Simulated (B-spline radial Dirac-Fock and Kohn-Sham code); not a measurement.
Method: Dirac-Fock ΔSCF + Breit + QED. Computed with a radial B-spline solver. Free neutral atoms.

Task: Order these X-ray lines by photon energy, lowest first.
A. W Lβ3
B. Hg Lβ1
C. Pa Lℓ
D. Pu Lβ1
E. Rn Lα2
F. Ir Lα1

Result: F (9174.2 eV), A (9822.3 eV), C (11358.3 eV), E (11596.6 eV), B (11822.3 eV), D (18292.6 eV).
